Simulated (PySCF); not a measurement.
These are ωB97X-D3(BJ)/def2-TZVP (PySCF) values and carry that method's errors. All species are isolated molecules in the gas phase. 

Reference species (SMILES): `ClB(C)Cl` (neutral, multiplicity 1).

dipole moment: 1.45 D

Changed species: `CB(C)Cl` (whole molecule; the reference has whole molecule).

**Question.** Give the shifts of the dipole moment.

**Answer.** the dipole moment increases by 0.16 D, to 1.61 D.
